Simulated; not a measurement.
Reaction (ligand exchange at the Si–O bond): `[SiH3]O[CH2][AlH][Cl]` + `[OH][Sn][F]` → `[F][Sn][O][SiH3]` + `O[CH2][AlH][Cl]`

Calculated with an electronic-structure code (gas phase, PBE0-D4/def2-TZVP geometries, no zero-point term in ΔE). CCSD(T)/CBS adds triple-zeta CCSD(T) − MP2 to the extrapolated MP2 energy (def2 sets, frozen cores). Functionals use def2-TZVPP. Elements past krypton have def2 core potentials. For Sn outer-core shells are correlated without core-valence functions, which leaves a few kJ/mol of doubt a bond. One conformer a species, not always the lowest.

CCSD(T)/CBS gives -3.6 kcal/mol.

Another level gave -4.5 kcal/mol. Which?
A. r2SCAN/def2-TZVPP
B. CCSD/def2-TZVPP
C. HF/def2-TZVPP
D. PBE0/def2-TZVPP

B. CCSD/def2-TZVPP -4.5, r2SCAN -2.5, PBE0 -3.5, HF/def2-TZVPP -8.4 kcal/mol.

Largest T1 diagnostic among the species: 0.018.

The D4 term adds +0.8 kcal/mol with B3LYP and +0.5 kcal/mol with PBE0; it sums over pairs of atoms, weighted by their polarisabilities, and B3LYP, whose exchange is more repulsive, gets the larger term. From PBE to PBE0 (25 % exact exchange), in def2-TZVPP and without D4, ΔE moves by −0.8 kcal/mol.

B3LYP here is the variant with VWN-RPA as its local correlation; programs differ in this.

CCSD(T)/CBS has its own doubt, a few kJ/mol and more with outer-core shells, so smaller differences from it don't rank the levels.

Wall times of runs on species here (4 to 11 atoms): PBE0-D4/def2-TZVPP single point (4 runs), 0.7 to 6.5 s each; PBE0-D4/def2-TZVP vibrational analysis (2 runs), 15 to 94 s each. They ran on 2 to 4 threads of Arm Neoverse V2 or Intel Xeon at 2.6 GHz (where recorded). Some hosts were shared, so the times are rough. The program was a development build.
